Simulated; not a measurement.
FK, triplet, at the geometry of the source list (a higher spin typed on purpose: for a closed-shell molecule this is an excited state).

The program was given this input:
Input:
```yaml
crystal:
  periodic: [false, false, false]
  atoms:
    - {symbol: K, position_ang: [-0.53980000, -0.44520000, -0.72920000]}
    - {symbol: F, position_ang: [0.53980000, 0.44520000, 0.72920000]}
basis:
  gaussian:
    orbitals: 3-21G.json
hamiltonian:
  xc: {name: SVWN5}
magnetization: {spin_polarized: true, initial_magnetization: 2}
```
The basis file holds 3-21G in the JSON format of the Basis Set Exchange.

### Question
What does this run give for the <S^2>, number of basis functions, total energy?

### Answer

The <S^2> is 2.000 and the number of basis functions is 26. The total energy comes out as -693.668139 Ha.
